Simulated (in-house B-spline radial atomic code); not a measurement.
How numerical settings move a run on Ac²⁺, [Rn] 7s1. Computed with a B-spline radial code for spherical atoms: Dirac-Kohn-Sham PBE0, spherical fractional occupations, Fermi nucleus of rms radius 5.66974 fm.

Command:
```bash
python run_scf.py task.json out
```
Settings of the sound reference run:
```
Z                89
electrons        87
configuration    [Rn] 7s1
hamiltonian      dirac
method           pbe0
spin_polarised   False
nucleus          fermi
rms_radius       5.669742
mass_number      227
atomic_mass      227.0278
speed_of_light   137.036
knot_spacing     0.22
spline_order     8
gauss_points     12
box_radius       22.22
max_iterations   70
damping          0.5
damped_steps     3
diis_vectors     10
tolerance        1e-08
start            Thomas-Fermi
```

Time taken, with all properties: 2.8 s on 1 thread of Arm Neoverse N1, with other jobs on the host.

It converges in 10 iterations to -25771.377858 hartree, with 7s1/2 at -14.5072 eV. The other runs change the listed settings, some to values that make no sense; their results aren't properties of the atom or ion. Radii are in bohr (the nuclear one in fm), a minus after a letter asks for a j subshell, and «unchanged» means within 1e-8 hartree. The run stops when the residual is below 10 × tolerance × max(1, Z/10), or a noise floor if that is larger, and the energy moves by less than 1e-8 × √|E| hartree; so very loose and very tight tolerances often act alike.

```tsv
changed settings	outcome
knot_spacing = 0.4, max_iterations = 75, start = bare nucleus	converged in 11 iterations, energy +2.87e-02 hartree from the reference, 7s1/2 level +3.1e-05 eV
method = hf, spin_polarised = True	stopped with error: spin polarisation is not served with the Dirac Hamiltonian
spline_order = 7	converged in 10 iterations, energy -2.40e-06 hartree from the reference, 7s1/2 level +5.6e-06 eV
spline_order = 6	converged in 10 iterations, energy +4.20e-05 hartree from the reference, 7s1/2 level -5.1e-06 eV
spline_order = 4	converged in 10 iterations, energy +2.34e-02 hartree from the reference, 7s1/2 level +4.6e-04 eV
gauss_points = 16, box_radius = 44.44, first_knot = 0.0112, max_iterations = 60, diis_vectors = 20	converged in 10 iterations, energy +1.55e+01 hartree from the reference, 7s1/2 level -6.5e-04 eV
knot_spacing = 0.1, first_knot = 0.0112, max_iterations = 50	converged in 10 iterations, energy +1.59e+01 hartree from the reference, 7s1/2 level +3.1e-03 eV
electrons = 88, configuration = [Rn] 7s1 8s-1, max_iterations = 100	stopped with error: j subshells need the Dirac Hamiltonian and l > 0
spline_order = 5	converged in 10 iterations, energy +8.55e-04 hartree from the reference, 7s1/2 level +3.4e-05 eV
spline_order = 10, box_radius = 44.44, max_iterations = 100, tolerance = 0.0001, start = bare nucleus	converged in 10 iterations, energy -1.29e-06 hartree from the reference, 7s1/2 level +3.2e-04 eV
damping = 0.95	converged in 11 iterations, energy unchanged, 7s1/2 level -2.0e-06 eV
max_iterations = 2	not converged after 2 iterations, last residual 1.2e-01, last energy +3.58e-01 hartree from the reference
max_iterations = 12	converged in 10 iterations, energy unchanged
spline_order = 10	converged in 10 iterations, energy -1.31e-06 hartree from the reference, 7s1/2 level +1.8e-06 eV
max_iterations = 3	not converged after 3 iterations, last residual 4.0e-02, last energy +3.77e-02 hartree from the reference
```

**Question.** What happens with spline_order = 3?

**Answer.** Converged in 10 iterations, energy +1.07e+00 hartree from the reference, 7s1/2 level +1.5e-02 eV.

**Question.** What happens with max_iterations = 5?

**Answer.** Not converged after 5 iterations, last residual 4.1e-03, last energy +5.12e-04 hartree from the reference.

**Question.** What happens with electrons = 88, configuration = [Rn] 7s1 8p-1, max_iterations = 100?

**Answer.** Converged in 11 iterations to -25771.5335 hartree, a different physical problem (warning: 8p1/2 reaches the box edge).

**Question.** What happens with damping = 0?

**Answer.** Converged in 9 iterations, energy unchanged, 7s1/2 level -4.6e-06 eV.
